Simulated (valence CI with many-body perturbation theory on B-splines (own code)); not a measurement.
# Rf I: input, log and results

Calculated by valence CI with perturbative core correlation (CI+MBPT): four valence electrons over a frozen Dirac-Fock core [Rn] 5f14, radial functions for each j: 3 s, 3 p, 2 d, 2 f, with the one-electron correlation potential Σ1 (screened to all orders), the two-electron term Σ2, the three-electron term Σ3, Breit, model QED; selected single and double excitations, second order for the rest, scaled by the run's own slope (own B-spline code, finite nucleus).

Command, and the settings that its task file holds:

```sh
python run_cv.py task.json out
```

```
atom Rf  Z=104  mass_number=267  rms_radius_fm=5.9532
core [Rn] 5f14
valence 6d2 7s2
avg = 1
basis = S
breit = 1
cap = 10000
capref = 1200
cscale = 1
de = 0.0
dress = 0
eps = 2e-08
extrap = 1
h = 0.27
hh = 1
l2 = 3
lcore = 6
maxit = 60
n2 = 5
natural = 1
nlev = 21
nno = [0, 0, 0, 0, 0]
nroot = 26
nsp = [3, 3, 2, 2, 0]
pt2 = 1
qed = 1
rpa = 1
s1 = 1
s2 = 1
s3 = 1
screen = 1
tol = 2e-05
whole = 1
```

It took 50 s on 1 thread of Intel(R) Xeon(R) 6975P-C (Granite Rapids) (shared host).

Log. The first blocks belong to the next ion, which gives the ionisation energy. Fields: 2J, parity (1 odd), roots, reference size, generating configurations, candidates as configurations/state functions, variational space P, stored matrix elements, Davidson steps; e2 is the range of second-order energies in hartree. The first line gives the box (bohr), its intervals, the orbitals and the steps of their self-consistent field. Window is the range of levels sought, series limit the energy at which the first omitted orbital would enter, core excitation an estimate of the first excitation out of the core, left out the lowest levels not solved, and shifts from estimates the range by which levels moved from their first estimate, all in cm⁻¹.

```
rmax 49.2 intervals 67 orbitals 17 references ['6d2 7s2', '6d 7s2 7p'] scf 13 t 1.7
2J=3 par=0 roots 2 ref 54 generators 15 cand 353/680 P 103/184 nnz 0 it 0
2J=3 par=0 roots 2 ref 54 generators 25 cand 318/641 P 161/305 nnz 0 it 0
   second order: generators 36 cand 260/520 e2 -0.00000 -0.00000
reference levels 280, estimated 67, window 22047 1/cm; series limit 44007, core excitation 124811
2J=4 par=0 roots 5 ref 39 generators 33 cand 787/4023 P 370/1270 nnz 0 it 0
2J=4 par=0 roots 5 ref 39 generators 70 cand 1222/6588 P 509/1916 nnz 0 it 6
   second order: generators 116 cand 1336/7229 e2 -0.00001 -0.00000
2J=4 par=1 roots 6 ref 38 generators 43 cand 1147/6098 P 390/1335 nnz 0 it 5
2J=4 par=1 roots 6 ref 38 generators 73 cand 1217/6665 P 541/1920 nnz 0 it 10
   second order: generators 116 cand 1143/6498 e2 -0.00001 -0.00000
2J=6 par=0 roots 3 ref 28 generators 16 cand 814/4546 P 243/940 nnz 0 it 0
2J=6 par=0 roots 3 ref 28 generators 42 cand 1190/6913 P 341/1434 nnz 0 it 5
   second order: generators 70 cand 1312/7720 e2 -0.00001 -0.00000
2J=0 par=0 roots 3 ref 13 generators 36 cand 955/1643 P 359/521 nnz 0 it 0
2J=0 par=0 roots 3 ref 13 generators 64 cand 1033/1780 P 498/738 nnz 0 it 0
   second order: generators 98 cand 1162/1979 e2 -0.00000 -0.00000
2J=2 par=0 roots 3 ref 28 generators 21 cand 748/2921 P 311/910 nnz 0 it 0
2J=2 par=0 roots 3 ref 28 generators 46 cand 1176/4793 P 416/1290 nnz 0 it 0
   second order: generators 79 cand 1278/5202 e2 -0.00001 -0.00000
2J=8 par=0 roots 3 ref 18 generators 18 cand 496/2441 P 241/783 nnz 0 it 0
2J=8 par=0 roots 3 ref 18 generators 34 cand 885/4860 P 356/1227 nnz 0 it 0
   second order: generators 61 cand 1053/6002 e2 -0.00001 -0.00000
2J=2 par=1 roots 3 ref 30 generators 31 cand 954/3652 P 379/1064 nnz 0 it 0
2J=2 par=1 roots 3 ref 30 generators 59 cand 1144/4670 P 486/1431 nnz 0 it 5
   second order: generators 104 cand 1204/4845 e2 -0.00001 -0.00000
2J=6 par=1 roots 4 ref 33 generators 32 cand 1007/5870 P 377/1277 nnz 0 it 0
2J=6 par=1 roots 4 ref 33 generators 61 cand 1234/7487 P 501/1736 nnz 0 it 9
   second order: generators 99 cand 1204/7521 e2 -0.00001 -0.00000
2J=0 par=1 roots 2 ref 11 generators 20 cand 734/1225 P 308/438 nnz 0 it 0
2J=0 par=1 roots 2 ref 11 generators 37 cand 941/1617 P 427/618 nnz 0 it 0
   second order: generators 64 cand 905/1554 e2 -0.00000 -0.00000
2J=8 par=1 roots 2 ref 21 generators 19 cand 822/4378 P 262/800 nnz 0 it 0
2J=8 par=1 roots 2 ref 21 generators 36 cand 1069/6041 P 355/1150 nnz 0 it 0
   second order: generators 55 cand 1043/5952 e2 -0.00001 -0.00001
left out: unestimated 35079, estimated 26852, shifts from estimates -3 to 1
operators 8.8
```

The Davidson iterations converged. The settings are bad on purpose, so the numbers may not be properties of the ion.

With an open or low-lying d shell, typical errors are a few hundred cm⁻¹, and configurations can be misplaced against each other by 1,000 to 3,000.

| Quantity | Value |
| --- | --- |
| Valence energy | -2.76896 hartree |
| Ionisation energy | 6.3386 eV (NIST: 6.02 ± 0.04 eV (theoretical)) |
| Reference configurations for the orbitals | 6d2 7s2, 6d 7s2 7p |
| Radial orbitals | 17 |
| Box radius | 49.23 bohr |
| Largest variational space | 1920 |
| Lowest levels | 6d²7s² ³F_2 0.0000, 6d7s²7p ³F°_2 0.3257, 6d²7s² ³F_3 0.5966, 6d²7s² ³P_0 0.6219, 6d²7s² ³P_2 0.8987, 6d²7s² ³P_1 0.9543, 6d²7s² ³F_4 1.073, 6d7s²7p ³D°_1 1.211, 6d7s²7p ³P°_2 [a] 1.418, 6d7s²7p ³F°_3 1.433, 6d²7s² ¹D_2 1.669, 6d²7s² ¹G_4 1.879, 6d7s²7p ³D°_2 1.900, 6d7s²7p ³P°_1 2.201 eV |

Names give the largest LS component (configuration and term), which can be under half, so a name can repeat, a term be missing and a line seem to break the LS rules; names also repeat where a configuration has a term twice. Letters in brackets count levels of one name in rising energy.
